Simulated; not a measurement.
A set of 12 reactions (substitution), with CCSD(T)/CBS values in kJ/mol:

```tsv
reaction	ΔE
`FCOB[SiH3]` + `B[NH][GeH3]` → `B[N]([GeH3])CF` + `OB[SiH3]`	-19.0
`C[SiH2]C(F)Br` + `COB(O)S` → `COB(S)OC` + `FC([SiH3])Br`	102.5
`C[SiH2]C1[SiH2][SiH2]1` + NH₃ → `NC1[SiH2][SiH2]1` + `C[SiH3]`	85.6
`[CH3][AlH][S]CF` + `O[Si](O)(F)F` → `CO[Si](O)(F)F` + `FC[S][AlH2]`	93.1
`C=NCO` + `CNC` → `CN(C)CO` + `C=N`	-8.3
`C[SiH]([SiH3])[NH][AlH2]` + `[MgH][SH]` → `C[S][MgH]` + `[AlH2][NH][SiH2][SiH3]`	78.9
`OB(F)CF` + HI → `FCI` + `OBF`	48.5
`C[SiH2]OP` + `[OH][Y]([OH])[OH]` → `C[O][Y]([OH])[OH]` + `[SiH3]OP`	105.9
`CCCCBr` + `[OH][Ga]([F])[SH]` → `C[O][Ga]([F])[SH]` + `CCCBr`	62.5
`C[SiH](O)C(N)=O` + CH₃NH₂ → `CNC(N)=O` + `C[SiH2]O`	-19.9
`N#Cc1ccncc1` + `OC(O)O` → `N#COC(O)O` + `c1ccncc1`	79.4
`BC([SiH3])Cl` + H–F → `FC([SiH3])Cl` + BH₃	124.8
```

Gas-phase electronic energies from the program, PBE0-D4/def2-TZVP geometries. CBS: MP2 limit from def2 TZ/QZ plus the TZ coupled-cluster correction, frozen cores. This one scheme is used for every species. Functionals use def2-TZVPP. B3LYP here is the variant with VWN-RPA as its local correlation; programs differ in this. Elements past krypton have def2 core potentials. For Br, Ga, Ge, I, Mg, Y outer-core shells are correlated without core-valence functions, which leaves a few kJ/mol of doubt a bond. Scalar relativity is left out up to krypton. Each species was taken in one conformer, which may not be the lowest. Close contacts that the SMILES don't draw, and that count in the energies: H···Si 1.62 Å in `C[SiH2]C1[SiH2][SiH2]1`; Al···F 2.00 Å in `FC[S][AlH2]`.

Give the mean, mean absolute and largest difference (level minus CCSD(T)/CBS, kJ/mol) for: r2SCAN-D4, B3LYP-D4, ωB97X-V, PBE, B3LYP, MP2/def2-TZVPP, SCS-MP2/def2-TZVPP, CCSD(T)/def2-TZVPP, HF/def2-QZVPP, MP2/def2-QZVPP, SCS-MP2/def2-QZVPP, HF/CBS(def2), MP2/CBS(def2), CCSD/CBS(def2). (An estimate is asked.)

The calculation gave: 
```
             level   mean  mean absolute  largest
         r2SCAN-D4   -2.3            5.1    -16.1
          B3LYP-D4   -4.5            5.9    -14.8
           ωB97X-V   -6.0            7.9    -18.5
               PBE   -3.9            7.4    -17.3
             B3LYP   -6.9            9.7    -22.7
    MP2/def2-TZVPP    1.5            3.4      6.4
SCS-MP2/def2-TZVPP   -3.2            3.8     -7.5
CCSD(T)/def2-TZVPP   -1.8            2.8     -6.1
     HF/def2-QZVPP  -11.4           16.6    -33.4
    MP2/def2-QZVPP    2.5            4.4      9.3
SCS-MP2/def2-QZVPP   -2.1            3.1     -5.6
      HF/CBS(def2)  -11.4           16.6    -33.4
     MP2/CBS(def2)    3.3            5.3     11.3
    CCSD/CBS(def2)   -0.5            1.6     -4.3
```

The largest T1 diagnostic in the set is 0.015, for `C[SiH](O)C(N)=O` (customary mark 0.02).

CCSD(T)/CBS is a level of theory with its own doubt, and the functionals carry their triple-zeta basis error, so these figures describe this set and don't rank the functionals.

Wall-clock times of runs on species here (2 to 15 atoms): PBE0-D4/def2-TZVPP single point (48 runs), 0.15 to 7.5 s each on 2 to 4 threads, plus one NVIDIA H100 GPU for 6 of the runs; r2SCAN-D4/def2-TZVPP single point (48 runs), 0.5 to 11 s each on 2 to 4 threads, plus one NVIDIA H100 GPU for 6 of the runs; wB97X-V/def2-TZVPP single point (48 runs), 0.4 to 19 s each on 2 to 4 threads, plus one NVIDIA H100 GPU for 6 of the runs; MP2/def2-QZVPP single point (36 runs), 3.4 to 57 s each on 2 to 4 threads, plus one NVIDIA H100 GPU for 8 of the runs; PBE0-D4/def2-TZVP relaxation (48 runs), 0.76 to 85 s each on 2 to 4 threads, plus one NVIDIA H100 GPU for 9 of the runs; PBE0-D4/def2-TZVP vibrational analysis (34 runs), 1.2 s to 4.7 min each on 2 to 4 threads, plus one NVIDIA H100 GPU for 3 of the runs. They ran on various AMD EPYC, Arm Neoverse and Intel Xeon processors (where recorded). Some hosts and some GPUs were shared, and the program was a development build.
